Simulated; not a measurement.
The numbers below are computed, except where a source is named.
Ra67+, configuration [Ar] 3d3 (the NIST ground configuration).

Level of theory: non-relativistic Kohn-Sham, LDA (Slater exchange, Perdew-Wang correlation), spin-unpolarised, spherical densities, point nucleus; relativity is left out, which matters for an element this heavy (a radial shooting solver on a logarithmic mesh with Libxc functionals).

Energy parts (eV):
part                       energy
total                  -497044.78
kinetic                 496984.26
electron-nucleus      -1044777.73
Hartree                  56334.13
exchange-correlation     -5585.44

Orbitals (lengths in bohr, moments of r in powers of bohr):
orbital	occ.	eigenvalue (eV)	<r>	<r^4>	<r^2>
1s	2	-96573.65	0.01720	3.926e-07	0.0003950
2s	2	-20620.36	0.07156	0.00005956	0.005990
2p	6	-20133.40	0.06035	0.00003686	0.004397
3s	2	-8201.214	0.1703	0.001571	0.03293
3p	6	-7997.566	0.1606	0.001326	0.02969
3d	3	-7658.685	0.1379	0.0007909	0.02190
4s	0	-4364.519	0.3155	0.01706	0.1118
4p	0	-4273.381	0.3078	0.01596	0.1073

The highest occupied level is 3d at -7658.7 eV. The electron density at the nucleus is 4.891e+05 e/bohr^3. For comparison, the ionisation energy in NIST's Atomic Spectra Database is 7890 eV (theoretical). In exact Kohn-Sham theory the highest level is minus the ionisation energy, but local and semilocal functionals leave it too shallow, through self-interaction and a potential that decays too fast; potentials with the right tail come closer.

Beside tabulated values, note that spin-unpolarised runs miss the spin-polarisation part of the exchange energy of open shells.

Run time: the calculation behind this took 0.05 s of wall time on one thread (processor not recorded).
